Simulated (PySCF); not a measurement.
# NMR parameters of NbCpOMe2

NbCpOMe2, C7H11NbO, point group C1.

Bonds: Nb1-C2, Nb1-C3, Nb1-C4, Nb1-C5, Nb1-C6, Nb1-O12, Nb1-C13, Nb1-C17, C2-C3, C2-C6, C3-C4, C4-C5, C5-C6. C2 carries H7; C3 carries H8; C4 carries H9; C5 carries H10; C6 carries H11; C13 carries H14, H15, H16; C17 carries H18, H19, H20.

GIAO calculations in PySCF 2.14.0 with density-fitted response routines on the PBE0-D3(BJ)/def2-SVP structure: isolated species, scalar relativity only through the core potential, equivalent atoms averaged; basis pcSseg-1 (def2-TZVP on Nb).

(1) Give the isotropic shieldings (ppm) with KT2, PBE0.

(2) And the chemical shifts, against references computed in the same way?

(3) Which part of the shielding of O12 depends on the functional?

Answers

(1) 
```csv
atoms,environment,KT2,PBE0
O12,oxygen bonded to Nb,-514.4,-580.4
C2/C3/C4/C5/C6,"carbon bonded to 2 C, Nb, H",78.9,71.3
C13/C17,"carbon bonded to Nb, 3 H",147.6,150.4
H7/H8/H9/H10/H11,"hydrogen on a carbon bonded to 2 C, Nb",25.27,25.19
H14/H15/H16/H18/H19/H20,hydrogen on a carbon bonded to Nb,30.26,30.58
HOMO–LUMO gap (eV),–,3.33,5.39
```

(2) 
```tsv
atoms	nucleus, reference	KT2	PBE0
O12	17O, H2O	845.1	915.0
C2/C3/C4/C5/C6	13C, TMS	104.4	113.1
C13/C17	13C, TMS	35.7	34.0
H7/H8/H9/H10/H11	1H, TMS	5.91	6.07
H14/H15/H16/H18/H19/H20	1H, TMS	0.92	0.68
```

(3) Diamagnetic: KT2 404, PBE0 403 ppm; paramagnetic: KT2 -919, PBE0 -983 ppm. The diamagnetic part, set mainly by inner electrons, hardly moves; the paramagnetic part goes with low-lying magnetically allowed excitations and carries the spread.

Nb is described by an effective core potential, so it has no shielding of its own here; spin–orbit effects on the atoms bonded to it, which can be large, are absent, and the values of these neighbours are rough. The averaged C atoms aren't alike in the static structure (σ from 73 to 89 ppm); the average presumes fast exchange among these sites. Unscaled 17O shifts of doubly bonded oxygen tend to come out too high, by tens of ppm or more. Experimental scales use liquid or dissolved standards, which lie at an offset from isolated H2O (liquid H2O: subtract about 36 ppm).

Wall times with 20 atoms in the input: PBE0/pcSseg-1 Nb:def2-TZVP NMR shielding, 97 s; KT2/pcSseg-1 Nb:def2-TZVP NMR shielding, 2.3 min. They ran on one thread of Intel Xeon Platinum 8259CL. The times give a sense of scale, and aren't a controlled comparison. The hosts were shared with other jobs, which can slow a run.
